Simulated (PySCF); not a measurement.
Mc¹¹¹⁺ (moscovium, charge +111): Hartree-Fock from Schrödinger to Dirac-Coulomb-Breit

Occupied: 1s1/2, 2s1/2. Hartree-Fock calculated with PySCF 2.14 in an uncontracted even-tempered set (17 s from 46 bohr⁻², ratio 2.3; 16 p from 55 bohr⁻², ratio 2.3), Gaussian nucleus throughout. NR is non-relativistic, sf-X2C the spin-free one-electron X2C Hamiltonian, X2C adds the bare one-electron spin-orbit term, X2C-SNSO screens it by Boettger's factors, DC is four-component Dirac-Coulomb, and the Gaunt and Breit terms are added at first order (total energies over the DC spinors, levels after relaxing the spinors in that mean field). QED terms are absent. Levels marked empty are virtual spinors of this ion.

| Hamiltonian | E (hartree) | E − E(DC) (hartree) | CPU seconds |
| --- | --- | --- | --- |
| NR | -16347.9903 | 4849.1625 | 0.35 |
| sf-X2C | -21172.1545 | 24.9983 | 0.23 |
| X2C | -21172.1545 | 24.9983 | 0.22 |
| X2C-SNSO | -21172.1545 | 24.9983 | 0.22 |
| DC | -21197.1528 | 0.0000 | 3.9 |
| DC+Gaunt | -21162.0912 | 35.0616 | 6.6 |
| DC+Breit | -21163.0033 | 34.1495 | 52 |

```json
{"level (eV)": "1s1/2", "NR": "-176714.4", "sf-X2C": "-225294.2", "X2C": "-225294.2", "X2C-SNSO": "-225294.2", "DC": "-225867.7", "DC+Gaunt": "-225041.0", "DC+Breit": "-225053.0"}
{"level (eV)": "2s1/2", "NR": "-43275.7", "sf-X2C": "-58740.6", "X2C": "-58740.6", "X2C-SNSO": "-58740.6", "DC": "-58838.9", "DC+Gaunt": "-58720.8", "DC+Breit": "-58733.0"}
{"level (eV)": "2p1/2 (empty)", "NR": "-42618.6", "sf-X2C": "-47194.2", "X2C": "-58038.0", "X2C-SNSO": "-57721.5", "DC": "-57890.1", "DC+Gaunt": "-57684.6", "DC+Breit": "-57703.0"}
{"level (eV)": "2p3/2 (empty)", "NR": "-42618.6", "sf-X2C": "-47194.2", "X2C": "-44328.5", "X2C-SNSO": "-44371.5", "DC": "-44387.6", "DC+Gaunt": "-44307.1", "DC+Breit": "-44327.4"}
{"level (eV)": "3s1/2 (empty)", "NR": "-18891.0", "sf-X2C": "-23988.1", "X2C": "-23988.1", "X2C-SNSO": "-23988.1", "DC": "-24014.5", "DC+Gaunt": "-23983.4", "DC+Breit": "-23988.3"}
```

```json
{"interval (eV)": "2p3/2 − 2p1/2", "X2C": "13710", "X2C-SNSO": "13350", "DC": "13500", "DC+Gaunt": "13380", "DC+Breit": "13380"}
```

Weight of the small component: 1s1/2 0.222, 2s1/2 0.0575, 2p1/2 0.0578, 2p3/2 0.0441, 3s1/2 0.0234.

The whole ladder took 64 s of wall time on 1 thread of Neoverse-V2 (shared host), launched as `OMP_NUM_THREADS=1 python relrun3.py TASK.json OUT` (a driver that calls PySCF for each Hamiltonian).

Dirac-Coulomb iterations, started from the X2C spinors:

```
with_ssss True, with_gaunt False, with_breit False
light speed = 137.03599967994
init E= -20632.8231738082
cycle= 1 E= -21197.1518582299  delta_E= -564  |g|= 11.3  |ddm|= 0.21
cycle= 2 E= -21197.1527908334  delta_E= -0.000933  |g|= 0.02  |ddm|= 0.00157
cycle= 3 E= -21197.1527908471  delta_E= -1.37e-08  |g|= 5.23e-05  |ddm|= 9.45e-06
```
